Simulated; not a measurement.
All-electron atom: Cn I in [Rn] 5f14 6d10 7s2 (a chosen configuration; the ground configuration is not known). Calculated with a radial shooting solver on a logarithmic mesh with Libxc functionals: scalar-relativistic Kohn-Sham, PBE, spin-polarised, spherical densities, point nucleus.

Local quantities along the radius. ELF = 1/(1 + alpha^2) is the electron localisation function; alpha = (tau - tau_W)/tau_unif compares the Pauli kinetic energy density with that of the uniform gas (summed over spins). tau is taken from the large components.

```
   r/bohr * ELF (the largest magnitude, 1, reaches the edge; | marks zero)
0.0005208 |                                                      *
0.0007114 |                                                      *
0.0009719 |                                                      *
 0.001328 |                                                      *
 0.001814 |                                                      *
 0.002478 |                                                      *
 0.003359 |                                                      *
 0.004588 |                                                     *
 0.006268 |                                                 *
 0.008564 |                                   *
   0.0117 |                   *
  0.01586 |                   *
  0.02166 |                                 *
  0.02959 |                                         *
  0.04043 |                                *
  0.05523 |                  *
  0.07546 |                              *
   0.1023 |                                    *
   0.1397 |                   *
   0.1909 |                              *
   0.2607 |                                    *
   0.3562 |               *
   0.4866 |                                *
   0.6595 |                              *
    0.901 |                       *
    1.231 |                             *
    1.682 |                            *
    2.297 |                         *
    3.139 |                 *
    4.254 |     *
    5.811 *
    7.939 *
```

On this mesh the ELF has minima near r = 0.014, 0.055, 0.14, 0.36, 0.90 bohr, which separate the shells, and maxima near 0.030 (0.76), 0.088 (0.68), 0.22 (0.69), 0.57 (0.65), 1.4 (0.55).

Self-consistent cycle (total energy in hartree, residual of the potential): 1: -47069.94339, 2e+01; 2: -47074.32159, 1e+01; 3: -47071.27806, 2e+00; 4: -47070.12312, 2e-01; 5: -47070.13979, 2e-02; 6: -47070.14606, 1e-02; 7: -47070.14586, 5e-03; 8: -47070.14580, 4e-04; 9: -47070.14582, 2e-04; 10: -47070.14582, 1e-05; 11: -47070.14582, 8e-06; 12: -47070.14582, 1e-07; 13: -47070.14582, 3e-08; 14: -47070.14582, 4e-10.

Run time: the calculation behind this took 0.55 s (wall time) on one thread (processor not recorded).
